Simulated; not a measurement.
Reactions of `C=[C]([GaH2])[InH2]`.

Isolated molecules relaxed with PBE0-D4/def2-TZVP; ΔE leaves out vibrations. CBS: MP2 limit from def2 TZ/QZ plus the TZ coupled-cluster correction, frozen cores. This one scheme is used for every species. Functionals use def2-TZVPP. def2 core potentials past Kr. For As, Ga, In, Se outer-core shells are correlated without core-valence functions, which leaves a few kJ/mol of doubt a bond. Scalar relativity is left out up to krypton. Each species was taken in one conformer, which may not be the lowest. Close contacts that the SMILES don't draw, and that count in the energies: Ga···O 2.20 Å in `O[Si](O)(O)[O][GaH2]`.

```json
{"reaction": "`C=[C]([GaH2])[InH2]` + H₂O → `C=[C](O)[GaH2]` + `[InH3]`", "PBE0-D4 (kcal/mol)": "9.6", "CCSD(T)/def2-SVP (kcal/mol)": "8.2", "RPA@PBE/def2-TZVPP (kcal/mol)": "13.1", "CCSD(T)/CBS(def2) (kcal/mol)": "15.2"}
{"reaction": "`C=[C]([GaH2])[InH2]` + `CC=O` → `C[C](=O)[GaH2]` + `C=[CH][InH2]`", "PBE0-D4 (kcal/mol)": "4.4", "CCSD(T)/def2-SVP (kcal/mol)": "5.5", "RPA@PBE/def2-TZVPP (kcal/mol)": "5.1", "CCSD(T)/CBS(def2) (kcal/mol)": "5.4"}
{"reaction": "`C=[C]([GaH2])[InH2]` + CH₃NH₂ → `C[NH][GaH2]` + `C=[CH][InH2]`", "PBE0-D4 (kcal/mol)": "-12.8", "CCSD(T)/def2-SVP (kcal/mol)": "-15.7", "RPA@PBE/def2-TZVPP (kcal/mol)": "-13.1", "CCSD(T)/CBS(def2) (kcal/mol)": "-13.0"}
{"reaction": "`C=[C]([GaH2])[InH2]` + `CCO` → `CC[O][GaH2]` + `C=[CH][InH2]`", "PBE0-D4 (kcal/mol)": "-14.1", "CCSD(T)/def2-SVP (kcal/mol)": "-17.2", "RPA@PBE/def2-TZVPP (kcal/mol)": "-14.7", "CCSD(T)/CBS(def2) (kcal/mol)": "-14.2"}
{"reaction": "`C=[C]([GaH2])[InH2]` + `C[SeH]` → `C[Se][InH2]` + `C=[CH][GaH2]`", "PBE0-D4 (kcal/mol)": "-31.7", "CCSD(T)/def2-SVP (kcal/mol)": "-29.9", "RPA@PBE/def2-TZVPP (kcal/mol)": "-27.6", "CCSD(T)/CBS(def2) (kcal/mol)": "-30.8"}
{"reaction": "`C=[C]([GaH2])[InH2]` + `O[Si](O)(O)O` → `O[Si](O)(O)[O][GaH2]` + `C=[CH][InH2]`", "PBE0-D4 (kcal/mol)": "-21.8", "CCSD(T)/def2-SVP (kcal/mol)": "-27.8", "RPA@PBE/def2-TZVPP (kcal/mol)": "-23.3", "CCSD(T)/CBS(def2) (kcal/mol)": "-22.0"}
{"reaction": "`C=[C]([GaH2])[InH2]` + `[AsH3]` → `[GaH2][AsH2]` + `C=[CH][InH2]`", "PBE0-D4 (kcal/mol)": "-16.2", "CCSD(T)/def2-SVP (kcal/mol)": "-12.9", "RPA@PBE/def2-TZVPP (kcal/mol)": "-12.7", "CCSD(T)/CBS(def2) (kcal/mol)": "-14.1"}
```

Largest T1 diagnostic: 0.017, for `C[C](=O)[GaH2]`.

Wall times of runs on species here (3 to 11 atoms): PBE0-D4/def2-TZVPP single point (18 runs), 0.2 to 14 s each on 2 to 4 threads, plus one NVIDIA H100 GPU for one of the runs; CCSD(T)/def2-SVP single point (18 runs), 0.15 to 25 s each on 2 to 4 threads, plus one NVIDIA H100 GPU for one of the runs; CCSD(T)/def2-TZVPP single point (18 runs), 0.3 s to 7.8 min each on 2 to 4 threads, plus one NVIDIA H100 GPU for 2 of the runs; PBE0-D4/def2-TZVP vibrational analysis (18 runs), 0.8 s to 7.5 min each on 2 to 4 threads, plus one NVIDIA H100 GPU for one of the runs. They ran on various AMD EPYC and Arm Neoverse processors (where recorded). Some hosts and some GPUs were shared, so the times are rough. The program was a development build.
